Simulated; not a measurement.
Molecule: C2H10OSi2, net charge 0, singlet state. SMILES: C[SiH](O[SiH3])C

Atoms: Si1, C2, C3, O4, Si5, H6, H7, H8, H9, H10, H11, H12, H13, H14, H15. Bonds: Si1-C2, Si1-C3, Si1-O4, Si1-H6, C2-H7, C2-H8, C2-H9, C3-H10, C3-H11, C3-H12, O4-Si5, Si5-H13, Si5-H14, Si5-H15.

Optimised bond lengths (Å) and angles (degrees) at several levels: HF/def2-TZVP with the program; SVWN5/def2-TZVP with the program; r2SCAN/def2-TZVP with the program; B3LYP-D3(BJ)/def2-TZVP with the program; PBE0/def2-TZVP with the program.

```csv
coordinate,HF/def2-TZVP,SVWN5/def2-TZVP,r2SCAN/def2-TZVP,B3LYP-D3(BJ)/def2-TZVP,PBE0/def2-TZVP
Si1-C2,1.870,1.850,1.863,1.868,1.864
Si1-C3,1.870,1.850,1.863,1.867,1.864
Si1-O4,1.623,1.647,1.646,1.648,1.643
Si1-H6,1.482,1.497,1.487,1.483,1.488
C2-H7,1.086,1.102,1.094,1.093,1.094
C2-H8,1.086,1.101,1.093,1.092,1.093
O4-Si5,1.608,1.630,1.629,1.631,1.627
Si5-H13,1.477,1.493,1.482,1.479,1.484
C2-Si1-C3,111.5,111.3,111.2,111.1,111.4
C2-Si1-O4,109.3,109.5,109.8,109.7,110.0
```
